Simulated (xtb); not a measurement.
The aim was a calculation of F$_{4}$V (SMILES [F][V+]([F])([F])[F]), charge +1, singlet, geometry from GFN2-xTB (such geometries of metal compounds can be far from the true shape) (the multiplicity is a formal guess), atoms displaced at random by about 0.06 Å a coordinate with GFN2-xTB in xtb.

The xtb input:
```
$ xtb mol.xyz --gfn 2 --chrg 1 --uhf 0 --ohess --alpb waer --json

# file mol.xyz
5

V      0.02466524    -0.02117613     0.10603251
F      0.99855842     0.73812177    -0.98095891
F      0.66963603    -0.98108553     1.01513284
F     -0.90752672    -0.89835312    -0.92401305
F     -0.85628679     1.04875564     0.81535621
```

What the program printed (banner, timings and long lists left out):

```
   ID    Z sym.   atoms
    1   23 V      1
    2    9 F      2-5

           -------------------------------------------------
          |                Calculation Setup                |
           -------------------------------------------------

########################################################################
[ERROR] Program stopped due to fatal error
-2- Could not setup defaults
-1- solv_model_loadInternalParam: solvent: 'waer' is not parametrized
########################################################################
```

Problem. What went wrong, and how is it mended?

Solution. The solvent name is misspelt. The program stops before any SCF cycle: `-1- solv_model_loadInternalParam: solvent: 'waer' is not parametrized`. Mend: a solvent from the ALPB list, or none as in the mended run.
```diff
-$ xtb mol.xyz --gfn 2 --chrg 1 --uhf 0 --ohess --alpb waer --json
+$ xtb mol.xyz --gfn 2 --chrg 1 --uhf 0 --ohess --json
```
The mended run converges to -20.48623 Eh.
